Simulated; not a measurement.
Reaction (redistribution): `[GeH3][SbH2]` + `C=C=C[SiH3]` → `C=C=[CH][GeH3]` + `[SiH3][SbH2]`

Program: an electronic-structure code. Geometries: PBE0-D4/def2-TZVP. ΔE: electronic, gas phase. CCSD(T)/CBS is the MP2 limit (def2-TZVPP, def2-QZVPP) plus CCSD(T) − MP2 in def2-TZVPP, frozen cores. DFT in def2-TZVPP. B3LYP here is the variant with VWN-RPA as its local correlation; programs differ in this. Elements past krypton have def2 core potentials. For Ge, Sb outer-core shells are correlated without core-valence functions, which leaves a few kJ/mol of doubt a bond. Scalar relativity is left out up to krypton.

```json
{"level": "PBE-D4", "ΔE (kJ/mol)": "27.7", "difference from CCSD(T)/CBS": "0.7"}
{"level": "r2SCAN-D4", "ΔE (kJ/mol)": "30.0", "difference from CCSD(T)/CBS": "3.0"}
{"level": "PBE0-D4", "ΔE (kJ/mol)": "28.2", "difference from CCSD(T)/CBS": "1.2"}
{"level": "B3LYP-D4", "ΔE (kJ/mol)": "32.1", "difference from CCSD(T)/CBS": "5.1"}
{"level": "ωB97X-V", "ΔE (kJ/mol)": "28.2", "difference from CCSD(T)/CBS": "1.2"}
{"level": "ωB97M-V", "ΔE (kJ/mol)": "31.0", "difference from CCSD(T)/CBS": "4.0"}
{"level": "B2PLYP", "ΔE (kJ/mol)": "30.4", "difference from CCSD(T)/CBS": "3.4"}
{"level": "PBE", "ΔE (kJ/mol)": "28.0", "difference from CCSD(T)/CBS": "1.0"}
{"level": "r2SCAN", "ΔE (kJ/mol)": "30.0", "difference from CCSD(T)/CBS": "3.0"}
{"level": "PBE0", "ΔE (kJ/mol)": "28.4", "difference from CCSD(T)/CBS": "1.4"}
{"level": "B3LYP", "ΔE (kJ/mol)": "32.6", "difference from CCSD(T)/CBS": "5.6"}
{"level": "HF/def2-TZVPP", "ΔE (kJ/mol)": "32.3", "difference from CCSD(T)/CBS": "5.3"}
{"level": "MP2/def2-TZVPP", "ΔE (kJ/mol)": "26.4", "difference from CCSD(T)/CBS": "-0.6"}
{"level": "SCS-MP2/def2-TZVPP", "ΔE (kJ/mol)": "26.9", "difference from CCSD(T)/CBS": "-0.1"}
{"level": "CCSD/def2-TZVPP", "ΔE (kJ/mol)": "26.3", "difference from CCSD(T)/CBS": "-0.7"}
{"level": "CCSD(T)/def2-TZVPP", "ΔE (kJ/mol)": "25.5", "difference from CCSD(T)/CBS": "-1.5"}
{"level": "HF/def2-QZVPP", "ΔE (kJ/mol)": "33.2", "difference from CCSD(T)/CBS": "6.2"}
{"level": "MP2/def2-QZVPP", "ΔE (kJ/mol)": "27.6", "difference from CCSD(T)/CBS": "0.6"}
{"level": "SCS-MP2/def2-QZVPP", "ΔE (kJ/mol)": "27.8", "difference from CCSD(T)/CBS": "0.8"}
{"level": "HF/CBS(def2)", "ΔE (kJ/mol)": "33.3", "difference from CCSD(T)/CBS": "6.3"}
{"level": "MP2/CBS(def2)", "ΔE (kJ/mol)": "28.0", "difference from CCSD(T)/CBS": "1.0"}
{"level": "CCSD/CBS(def2)", "ΔE (kJ/mol)": "27.8", "difference from CCSD(T)/CBS": "0.8"}
{"level": "CCSD(T)/CBS", "ΔE (kJ/mol)": "27.0", "difference from CCSD(T)/CBS": "0"}
```

Largest T1 diagnostic among the species: 0.014.

In def2-TZVPP, CCSD(T) changes the Hartree–Fock value by −6.9 kJ/mol (the triples alone add −0.8 kJ/mol) and MP2 changes it by −5.9 kJ/mol.

CCSD(T)/CBS has its own doubt, a few kJ/mol and more with outer-core shells, so smaller differences from it don't rank the levels.

Wall-clock times of runs on species here (7 to 10 atoms): PBE-D4/def2-TZVPP single point (4 runs), 2 to 3.3 s each on 2 to 4 threads; B3LYP-D4/def2-TZVPP single point (4 runs), 3.1 to 6 s each on 2 to 4 threads; CCSD(T)/def2-QZVPP single point, 6.5 s on one NVIDIA H100 GPU, with 2 threads; wB97M-V/def2-TZVPP single point (4 runs), 8 to 15 s each on 2 to 4 threads; PBE0-D4/def2-TZVP relaxation (4 runs), 14 to 33 s each on 2 to 4 threads; PBE0-D4/def2-TZVP vibrational analysis (3 runs), 70 s to 2.7 min each on 2 threads. They ran on Arm Neoverse V1 or Arm Neoverse V2 (where recorded). Some hosts and some GPUs were shared with other jobs. The program was a development build.
